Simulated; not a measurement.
Hs, 108 electrons, occupied as [Rn] 5f14 6d6 7s2. Method: scalar-relativistic Kohn-Sham, LDA (Slater exchange, VWN5 correlation), spin-polarised, spherical densities, finite nucleus; open shells are filled with parallel spins first (spin-orbit coupling, left out, can overturn this in heavy ions); Fermi nuclear charge, rms radius 5.97 fm (estimated from 0.836 A^(1/3) + 0.57 fm); hard spherical wall at 10 bohr; computed with a radial shooting solver on a logarithmic mesh with Libxc functionals.

Local quantities along the radius. ELF = 1/(1 + alpha^2) is the electron localisation function; alpha = (tau - tau_W)/tau_unif compares the Pauli kinetic energy density with that of the uniform gas (summed over spins); -r V(r) is the screened charge that the Kohn-Sham potential of spin up presents (atomic units); 4 pi r^2 rho is in e/bohr. tau is taken from the large components.

r (bohr)    ELF    alpha  -r V(r)  4 pi r^2 rho
0.001205  1.000  0.02150    107.0         65.54
0.001646  0.999  0.02884    106.6         87.65
0.002267  0.998  0.04165    106.0         113.5
0.003122  0.996  0.06561    105.3         139.4
0.004265  0.987   0.1136    104.4         159.1
0.005873  0.951   0.2263    103.1         167.0
0.008023  0.805   0.4929    101.6         159.7
0.01105   0.477    1.047    99.45         144.9
0.01509   0.335    1.407    96.84         144.5
0.02079   0.520   0.9602    93.45         176.0
0.02863   0.738   0.5961    89.22         217.4
0.03911   0.681   0.6844    84.18         215.0
0.05386   0.377    1.285    78.00         179.6
0.07358   0.482    1.036    70.96         195.5
0.1013    0.696   0.6606    62.76         219.5
0.1395    0.407    1.206    53.84         162.6
0.1906    0.486    1.029    44.72         158.4
0.2625    0.699   0.6565    35.49         155.5
0.3586    0.335    1.410    27.25         80.72
0.4939    0.546   0.9114    19.62         67.54
0.6802    0.594   0.8271    13.05         54.75
0.9292    0.456    1.093    8.262         30.11
1.28      0.511   0.9779    4.979         15.76
1.748     0.454    1.098    2.966         7.487
2.407     0.440    1.128    1.740         3.407
3.289     0.409    1.202    1.067         1.325
4.529     0.172    2.195   0.6505        0.2979
6.238     0.015    7.982   0.3536       0.03065
8.521     0.000    68.81   0.1396     0.0009992

On this mesh the ELF has minima near r = 0.015, 0.063, 0.16, 0.42, 0.93 bohr, which separate the shells, and maxima near 0.033 (0.75), 0.10 (0.70), 0.26 (0.70), 0.58 (0.65), 1.3 (0.51), 2.8 (0.45).

The calculation behind this took 0.46 s on one thread (processor not recorded).
